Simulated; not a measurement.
Input:

Input:
```yaml
crystal:
  periodic: [false, false, false]
  atoms:
    - {symbol: O, position_ang: [1.44913498, 0.03865306, -0.14248464]}
    - {symbol: S, position_ang: [0.00196946, 0.00005253, -0.00019365]}
    - {symbol: F, position_ang: [-0.70021681, 1.55096580, -0.06442035]}
    - {symbol: F, position_ang: [-0.59140444, -1.58541747, 0.19141763]}
basis:
  gaussian:
    orbitals: def2-TZVP
hamiltonian:
  xc: b3lyp
  dispersion: d3bj
magnetization: {spin_polarized: true, initial_magnetization: 2}
phonons: {temperatures: {t_min: 298.15, t_max: 298.15, t_step: 100}}
```

Task: Which total energy does the run end on?

Result: -673.12985 Eh (B3LYP-D3(BJ)/def2-TZVP). This is the triplet of SOF₂ at a planar C2v geometry (unrestricted, ⟨S²⟩ = 2.01), not the molecule's pyramidal singlet ground state. The basis has 130 functions.
